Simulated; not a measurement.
The curium ion Cm21+, 75 electrons, occupied as [Xe] 4f14 5d7.

All-electron calculation, scalar-relativistic Kohn-Sham, LDA (Slater exchange, VWN5 correlation), spin-polarised, spherical densities, finite nucleus; open shells are filled with parallel spins first (spin-orbit coupling, left out, can overturn this in heavy ions); Fermi nuclear charge, rms radius 5.8153 fm. Program: a radial shooting solver on a logarithmic mesh with Libxc functionals.

Energy parts (eV):
| part | energy |
|---|---|
| total | -844471.46 |
| kinetic | 1010908.91 |
| electron-nucleus | -2118291.41 |
| Hartree | 275863.48 |
| exchange-correlation | -12952.44 |

Orbitals (lengths in bohr, moments of r in powers of bohr; <r^-3> diverges for s and p1/2; r(90%) holds 90 % of the orbital's charge):
[
 {"orbital": "1s up", "occ.": "1", "eigenvalue (eV)": "-129083.1", "<r^-3>": "-", "<r^2>": "0.0002320", "<r^4>": "1.561e-07", "r(90%)": "0.0238"},
 {"orbital": "1s down", "occ.": "1", "eigenvalue (eV)": "-129083.0", "<r^-3>": "-", "<r^2>": "0.0002320", "<r^4>": "1.561e-07", "r(90%)": "0.0238"},
 {"orbital": "2s up", "occ.": "1", "eigenvalue (eV)": "-24927.01", "<r^-3>": "-", "<r^2>": "0.003445", "<r^4>": "0.00002091", "r(90%)": "0.0841"},
 {"orbital": "2s down", "occ.": "1", "eigenvalue (eV)": "-24926.17", "<r^-3>": "-", "<r^2>": "0.003445", "<r^4>": "0.00002091", "r(90%)": "0.0841"},
 {"orbital": "2p up", "occ.": "3", "eigenvalue (eV)": "-20495.32", "<r^-3>": "57000", "<r^2>": "0.003150", "<r^4>": "0.00001986", "r(90%)": "0.0830"},
 {"orbital": "2p down", "occ.": "3", "eigenvalue (eV)": "-20494.56", "<r^-3>": "57000", "<r^2>": "0.003150", "<r^4>": "0.00001986", "r(90%)": "0.0830"},
 {"orbital": "3s up", "occ.": "1", "eigenvalue (eV)": "-6731.942", "<r^-3>": "-", "<r^2>": "0.02206", "<r^4>": "0.0007347", "r(90%)": "0.204"},
 {"orbital": "3s down", "occ.": "1", "eigenvalue (eV)": "-6731.464", "<r^-3>": "-", "<r^2>": "0.02206", "<r^4>": "0.0007346", "r(90%)": "0.204"},
 {"orbital": "3p up", "occ.": "3", "eigenvalue (eV)": "-5513.500", "<r^-3>": "14070", "<r^2>": "0.02404", "<r^4>": "0.0009036", "r(90%)": "0.215"},
 {"orbital": "3p down", "occ.": "3", "eigenvalue (eV)": "-5513.000", "<r^-3>": "14070", "<r^2>": "0.02404", "<r^4>": "0.0009035", "r(90%)": "0.215"},
 {"orbital": "3d up", "occ.": "5", "eigenvalue (eV)": "-4521.179", "<r^-3>": "1503", "<r^2>": "0.02008", "<r^4>": "0.0007006", "r(90%)": "0.203"},
 {"orbital": "3d down", "occ.": "5", "eigenvalue (eV)": "-4520.496", "<r^-3>": "1503", "<r^2>": "0.02008", "<r^4>": "0.0007006", "r(90%)": "0.203"},
 {"orbital": "4s up", "occ.": "1", "eigenvalue (eV)": "-2098.337", "<r^-3>": "-", "<r^2>": "0.1005", "<r^4>": "0.01440", "r(90%)": "0.426"},
 {"orbital": "4s down", "occ.": "1", "eigenvalue (eV)": "-2097.504", "<r^-3>": "-", "<r^2>": "0.1005", "<r^4>": "0.01439", "r(90%)": "0.426"},
 {"orbital": "4p up", "occ.": "3", "eigenvalue (eV)": "-1699.404", "<r^-3>": "3813", "<r^2>": "0.1183", "<r^4>": "0.02030", "r(90%)": "0.466"},
 {"orbital": "4p down", "occ.": "3", "eigenvalue (eV)": "-1698.566", "<r^-3>": "3813", "<r^2>": "0.1183", "<r^4>": "0.02028", "r(90%)": "0.465"},
 {"orbital": "4d up", "occ.": "5", "eigenvalue (eV)": "-1321.491", "<r^-3>": "375.7", "<r^2>": "0.1278", "<r^4>": "0.02489", "r(90%)": "0.492"},
 {"orbital": "4d down", "occ.": "5", "eigenvalue (eV)": "-1320.524", "<r^-3>": "375.8", "<r^2>": "0.1277", "<r^4>": "0.02482", "r(90%)": "0.492"},
 {"orbital": "4f up", "occ.": "7", "eigenvalue (eV)": "-930.6615", "<r^-3>": "86.15", "<r^2>": "0.1221", "<r^4>": "0.02578", "r(90%)": "0.498"},
 {"orbital": "4f down", "occ.": "7", "eigenvalue (eV)": "-929.6656", "<r^-3>": "86.24", "<r^2>": "0.1218", "<r^4>": "0.02563", "r(90%)": "0.498"},
 {"orbital": "5s up", "occ.": "1", "eigenvalue (eV)": "-814.5331", "<r^-3>": "-", "<r^2>": "0.3980", "<r^4>": "0.2175", "r(90%)": "0.837"},
 {"orbital": "5s down", "occ.": "1", "eigenvalue (eV)": "-811.1761", "<r^-3>": "-", "<r^2>": "0.3971", "<r^4>": "0.2167", "r(90%)": "0.837"},
 {"orbital": "5p up", "occ.": "3", "eigenvalue (eV)": "-681.0966", "<r^-3>": "1056", "<r^2>": "0.4888", "<r^4>": "0.3298", "r(90%)": "0.930"},
 {"orbital": "5p down", "occ.": "3", "eigenvalue (eV)": "-677.3766", "<r^-3>": "1060", "<r^2>": "0.4883", "<r^4>": "0.3294", "r(90%)": "0.930"},
 {"orbital": "5d up", "occ.": "5", "eigenvalue (eV)": "-544.0631", "<r^-3>": "96.23", "<r^2>": "0.6009", "<r^4>": "0.5074", "r(90%)": "1.04"},
 {"orbital": "5d down", "occ.": "2", "eigenvalue (eV)": "-540.2538", "<r^-3>": "96.32", "<r^2>": "0.6014", "<r^4>": "0.5093", "r(90%)": "1.04"}
]

The highest occupied level is 5d down at -540.25 eV. Spin moment in Bohr magnetons: 3. The spin density at the nucleus is -72.37 e/bohr^3 (1s -4.41, 2s -18.02, 3s 0.49, 4s 8.78, 5s -59.21).

Cost: the run behind this needed 0.25 s of wall time on one thread (processor not recorded).
